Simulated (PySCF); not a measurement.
# How a change of structure moves an absorption spectrum

Theory: TDDFT CAM-B3LYP/def2-SVPD, vertical, gas phase, core orbitals frozen in the response in PySCF 2.14.0, density-fitted response routines. Geometries: PBE0-D3(BJ)/def2-SVP; one conformer of each isolated species. Triplets are in the Tamm–Dancoff approximation. 'Strongest' means the level of largest summed f among the lowest 15 singlets; it needn't be the same kind of state in each. Atoms past krypton carry core potentials; spin–orbit coupling is left out.

Parent: Ga(NH3)Cl3 (`[NH3]->[Ga]([Cl])([Cl])[Cl]`), with lowest singlet excitation energy 6.72 eV, oscillator strength of the strongest level 0.18, LUMO energy -0.40 eV, HOMO energy -10.07 eV, S1–T1 gap 0.32 eV. Its spectrum: 185 nm (f 0.000); 177 nm (f 0.089 summed over 2 states); 173 nm (f 0.080); 172 nm (f 0.090); 170 nm (f 0.154).

Shifts from the parent:

| change | SMILES | Δ S1 (eV) | Δ f (strongest) | Δ LUMO (eV) | Δ HOMO (eV) | Δ S1−T1 (eV) |
| --- | --- | --- | --- | --- | --- | --- |
| donor: NH3 to SMe2 | C[S](C)->[Ga]([Cl])([Cl])[Cl] | -0.06 | -0.04 | +0.26 | +0.17 | +0.20 |
| donor: NH3 to SbMe3 | [CH3][Sb]([CH3])([CH3])->[Ga]([Cl])([Cl])[Cl] | -0.44 | +0.23 | +0.46 | +1.03 | +0.47 |
| donor: NH3 to H2O | [OH2]->[Ga]([Cl])([Cl])[Cl] | -0.17 | -0.05 | -0.32 | -0.21 | +0.01 |
| donor: NH3 to SeMe2 | C[Se](C)->[Ga]([Cl])([Cl])[Cl] | -0.55 | +0.07 | +0.15 | +0.48 | +0.19 |
| donor: NH3 to CNMe | C[N+]#[C-]->[Ga]([Cl])([Cl])[Cl] | -0.17 | -0.11 | -0.19 | +0.29 | 0.00 |
| donor: NH3 to H2S | [SH2]->[Ga]([Cl])([Cl])[Cl] | -0.21 | +0.05 | -0.15 | -0.23 | +0.03 |
| donor: NH3 to NHMe2 | C[NH](C)->[Ga]([Cl])([Cl])[Cl] | +0.13 | -0.05 | +0.47 | +0.08 | +0.03 |
| donor: NH3 to NCMe | CC#[N]->[Ga]([Cl])([Cl])[Cl] | +0.05 | -0.05 | +0.15 | +0.30 | +0.11 |

**Question.** Predict the same shifts for this change: donor: NH3 to PH3 (`[PH3]->[Ga]([Cl])([Cl])[Cl]`).

**Answer.** Δ lowest singlet excitation energy -0.12 eV, Δ oscillator strength of the strongest level +0.05, Δ LUMO energy +0.07 eV, Δ HOMO energy -0.06 eV, Δ S1–T1 gap +0.03 eV. Spectrum: 188 nm (f 0.000); 182 nm (f 0.224); 180 nm (f 0.028 summed over 2 states); 176 nm (f 0.049); 176 nm (f 0.053). S1 falls most with donor: NH3 to SeMe2 (-0.55 eV), and it rises most with donor: NH3 to NHMe2 (+0.13 eV). S1 is simply the lowest singlet of each species and needn't be the same kind of state throughout. Over these 9 changes the shifts of S1 and of the HOMO–LUMO gap correlate with r = 0.69.

Cost: 10 timed runs behind this (TDDFT CAM-B3LYP/def2-SVPD; inputs of 7 to 17 atoms) took 37 s to 6.1 min of wall time each (median 91 s), on one thread of various Arm Neoverse and Intel Xeon processors. The hosts were shared, so the times are rough.
